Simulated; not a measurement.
The astatine ion At+ inside a hard spherical wall (all orbitals vanish at R), configuration held at [Hg] 6p4 and not refilled when levels cross. All-electron calculation, scalar-relativistic Kohn-Sham, LDA (Slater exchange, Perdew-Wang correlation), spin-polarised, spherical densities, point nucleus; open shells are filled with parallel spins first (spin-orbit coupling, left out, can overturn this in heavy ions). Program: a radial shooting solver on a logarithmic mesh with Libxc functionals. Eigenvalues in eV for spin up, with the zero of energy where the potential of the charges vanishes at infinity; a dash marks a level that is unbound or too diffuse for the functional's potential to be trusted. A positive occupied level is held by the wall or, in an anion where self-interaction has pushed it up, behind a barrier. The pressure on the wall is -dE/dV.

R (bohr)  E (hartree)  kinetic (hartree)    e(5p)    e(5d)    e(6s)    e(6p)  e(7s, empty)  e(6d, empty)  pressure (GPa)
free      -22855.5844          26122.565  -125.94  -48.797  -28.614  -15.166        -5.630        -4.000               0
20        -22855.5844          26122.565  -125.94  -48.797  -28.614  -15.166        -5.630        -4.000        < 0.0001
15        -22855.5844          26122.565  -125.94  -48.797  -28.614  -15.166        -5.630        -3.999        < 0.0001
12        -22855.5844          26122.565  -125.94  -48.797  -28.614  -15.166        -5.619        -3.987        < 0.0001
4         -22855.2132          26124.826  -121.22  -44.306  -24.799  -10.221        17.094         8.134            94.1
3.5       -22854.6885          26127.448  -117.58  -40.913  -21.391   -5.389        33.800        16.943             307
3         -22853.3250          26133.663  -111.04  -34.852  -14.087    4.917        65.574        33.983            1120
2         -22836.1789          26201.275  -70.971    5.772   55.813   95.905        284.14        156.58           28000

Timing: 8 timed runs behind this needed 0.29 to 0.35 s of wall time each (median 0.3 s), on one thread (processor not recorded).
